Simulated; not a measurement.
Exchange energies: the exact (Fock) value of the Kohn-Sham orbitals and density-functional approximations, in hartree. Species: He [He]; Bh [Rn] 5f14 6d5 7s2. Method: non-relativistic Kohn-Sham, PBE, spin-polarised, spherical densities, point nucleus; computed with a radial shooting solver on a logarithmic mesh with Libxc functionals. Every spin shell is full or empty, so the densities are truly spherical. Functionals are evaluated on that one density, not self-consistently.

functional        He        Bh
exact       -1.01337  -553.071
LDA         -0.87522   -534.66
B88          -1.0165   -553.32
PBEsol      -0.95917   -544.24
revPBE       -1.0201   -551.60
PW91         -1.0082   -553.24
OPTX         -1.0169   -565.38
G96          -1.0194   -555.68
EV93         -1.0677   -549.85
APBE         -1.0217   -554.08
revTPSS      -1.0192   -548.18
MS2          -1.0225   -549.27
TASK         -1.0202   -544.08

Of two timed runs behind this, the shorter took 0.12 s of wall time and the longer 0.52 s, on one thread (processor not recorded).
